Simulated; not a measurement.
Spin states of Li(Me), started from a rough parent molecule geometry. Each multiplicity (1, 3) was relaxed separately, from its own PBE0/def2-TZVP geometry; that of the singlet:

```xyz
5

Li    -1.2806    -0.7496    -1.0658
C      0.0950     0.0558     0.0787
H      0.6806    -0.6906     0.6335
H     -0.3219     0.7327     0.8377
H      0.8270     0.6517    -0.4842
```

Charge 0. Energies are electronic, without zero-point terms. Runs at multiplicity 5 are not shown (unconverged, doubtful or too high), so this orders the listed states alone. The multiplicity alone is fixed; the spatial state is the one that the search reached.

Results with frozen-core CCSD(T)/def2-TZVP (unrestricted):

| state | ΔE (kcal/mol) | <S²> of the reference | point group | bonding | Hessian |
|---|---|---|---|---|---|
| singlet | 0.0 | 0.00 | C3v | same bonds | minimum |
| triplet | 44.7 | 2.01 | C3v | separated CH3 + Li (closest contact Li···C 5.7 Å), [CH3].[Li] | very flat minimum (lowest mode 6 cm⁻¹; its symmetry is not resolved) |

- singlet: distances Li1–C2 1.976 Å.
- triplet: Bonds (Å): C2–H3 1.081, C2–H4 1.081, C2–H5 1.081; angles (°): H3–C2–H4 120.0, H3–C2–H5 120.0, H4–C2–H5 120.0; closest contact between the pieces: Li1···C2 5.68.

Frozen core orbitals: 1, fewer than the noble-gas cores hold.
triplet: Which piece holds the spin is not read from the run.
triplet: Distances between the pieces and their soft modes are only loosely converged.
